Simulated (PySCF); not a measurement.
Predicted microwave data (PBE0/pcSseg-1 in PySCF (dipole) on a GFN2-xTB geometry, gas phase) for one isomer of C5H15NSSi:

```
Rotational constants : A = 1663, B = 1001, C = 728.3 MHz
Dipole components    : |μa| = 0.57 D, |μb| = 1.43 D, |μc| = 0.50 D
Inertial defect      : -114.81 u·Å²
κ                    : -0.42
```

Question: Which candidate fits, each taken in the one conformer that was computed?
A. `[CH3:1][CH2:2][NH:3][SiH2:4][S:5][CH:6]([CH3:7])[CH3:8]` with C1–C2–N3–Si4 -86°, C2–N3–Si4–S5 175°, N3–Si4–S5–C6 176°, Si4–S5–C6–C7 154°
B. `[CH3:1][C:2]([CH3:3])([CH2:4][NH2:5])[CH2:6][S:7][SiH3:8]` with C1–C2–C4–N5 -57°, C2–C4–N5–H 172° and -70°, C1–C2–C6–S7 180°, C2–C6–S7–Si8 -178°
C. `[CH3:1][NH:2][SiH2:3][S:4][CH2:5][CH:6]([CH3:7])[CH3:8]` with C1–N2–Si3–S4 180°, N2–Si3–S4–C5 66°, Si3–S4–C5–C6 -177°, S4–C5–C6–C7 -61°
D. `[CH3:1][CH:2]([CH3:3])[CH2:4][N:5]([CH3:6])[SiH2:7][SH:8]` with C1–C2–C4–N5 -175°, C2–C4–N5–C6 -100°, C4–N5–Si7–S8 27°, N5–Si7–S8–H 170°

Answer: D. It is CC(C)CN(C)[SiH2]S, an asymmetric top, point group C1. The candidates at the same level (rigid rotor, commonest isotopes):

```json
{"SMILES": "CN[SiH2]SCC(C)C", "A (MHz)": "2934", "B (MHz)": "619.3", "C (MHz)": "567.5", "μa (D)": "1.08", "μb (D)": "1.68", "μc (D)": "0.73", "Δ (u·Å²)": "-97.66", "point group": "C1", "rotor": "near-prolate asymmetric top"}
{"SMILES": "CC(C)(CN)CS[SiH3]", "A (MHz)": "2821", "B (MHz)": "654.3", "C (MHz)": "622.8", "μa (D)": "0.16", "μb (D)": "0.09", "μc (D)": "0.37", "Δ (u·Å²)": "-140.05", "point group": "C1", "rotor": "near-prolate asymmetric top"}
{"SMILES": "CCN[SiH2]SC(C)C", "A (MHz)": "3993", "B (MHz)": "535.8", "C (MHz)": "516.4", "μa (D)": "0.60", "μb (D)": "0.29", "μc (D)": "1.04", "Δ (u·Å²)": "-91.06", "point group": "C1", "rotor": "near-prolate asymmetric top"}
{"SMILES": "CC(C)CN(C)[SiH2]S", "A (MHz)": "1663", "B (MHz)": "1001", "C (MHz)": "728.3", "μa (D)": "0.57", "μb (D)": "1.43", "μc (D)": "0.50", "Δ (u·Å²)": "-114.81", "point group": "C1", "rotor": "asymmetric top"}
```

`CN[SiH2]SCC(C)C` has A 76 % too high; `CCN[SiH2]SC(C)C` has A 140 % too high; `CC(C)(CN)CS[SiH3]` has A 70 % too high. No structure here is proved a minimum.

Time and hardware: 4 timed runs behind this (PBE0/pcSseg-1 NMR shielding; inputs of 23 atoms) took 68 s to 2 min of wall time each, on one thread of various Arm Neoverse and Intel Xeon processors. The hosts were shared, so the times are rough.
